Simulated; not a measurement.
Coulomb parameter of the 4d shell of the molybdenum ion Mo3+ in the model configuration [Kr] 4d2 5s1, as a second difference U = [E(n + 0.25) + E(n - 0.25) - 2 E(n)] / (0.25)^2 with all orbitals relaxed. "Bare": the charge of the atom changes with n. "Screened": the 5s shell takes up the change at fixed total charge, which measures U(4d,4d) + U(5s,5s) - 2 U(4d,5s). All-electron calculation, scalar-relativistic Kohn-Sham, PBE, spin-unpolarised, spherical densities, point nucleus. Program: a radial shooting solver on a logarithmic mesh with Libxc functionals. Estimate both.

Answer. U(bare) = 13.143 eV, U(screened by 5s) = 1.639 eV, against the Slater integral F0(4d,4d) = 15.790 eV with frozen orbitals.

Cost: 5 timed runs behind this needed 0.08 to 0.09 s of wall time each (median 0.08 s), on one thread (processor not recorded).
